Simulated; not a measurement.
Results of a calculation; reference values are marked as such.
Species: Ce2+. Configuration: [Xe] 4f2 (the NIST ground configuration).

Level of theory: scalar-relativistic Kohn-Sham, SCAN, spin-unpolarised, spherical densities, finite nucleus; meta-GGA in the generalised Kohn-Sham scheme; Fermi nuclear charge, rms radius 4.8771 fm (a radial shooting solver on a logarithmic mesh with Libxc functionals).

Energy parts (eV):
part                      energy
total                 -241120.69
kinetic                255554.96
electron-nucleus      -583652.50
Hartree                 92700.82
exchange-correlation    -5723.97

Orbitals (lengths in bohr, moments of r in powers of bohr; <r^-3> diverges for s and p1/2):
| orbital | occ. | eigenvalue (eV) | <r^-3> | <r^4> | <r> | <1/r> |
|---|---|---|---|---|---|---|
| 1s | 2 | -40338.85 | - | 1.778e-06 | 0.02457 | 63.34 |
| 2s | 2 | -6483.686 | - | 0.0002929 | 0.1052 | 14.62 |
| 2p | 6 | -5803.552 | 7975 | 0.0002148 | 0.09236 | 13.83 |
| 3s | 2 | -1408.113 | - | 0.01183 | 0.2780 | 5.317 |
| 3p | 6 | -1190.083 | 1601 | 0.01240 | 0.2763 | 5.026 |
| 3d | 10 | -881.1617 | 218.7 | 0.01035 | 0.2536 | 4.760 |
| 4s | 2 | -292.3930 | - | 0.3080 | 0.6388 | 2.200 |
| 4p | 6 | -221.0027 | 338.9 | 0.4067 | 0.6769 | 2.029 |
| 4d | 10 | -118.1924 | 38.02 | 0.7020 | 0.7502 | 1.764 |
| 4f | 2 | -12.1805 | 3.734 | 12.73 | 1.218 | 1.131 |
| 5s | 2 | -51.1036 | - | 10.70 | 1.550 | 0.8491 |
| 5p | 6 | -33.7984 | 46.56 | 19.80 | 1.789 | 0.7262 |

The highest occupied level is 4f at -12.181 eV. The electron density at the nucleus is 3.975e+05 e/bohr^3 (large components only).

Empty levels of this run are not shown, since the potential may be unsettled where no density lies.

The run behind this took 0.13 s (wall time) on one thread (processor not recorded).
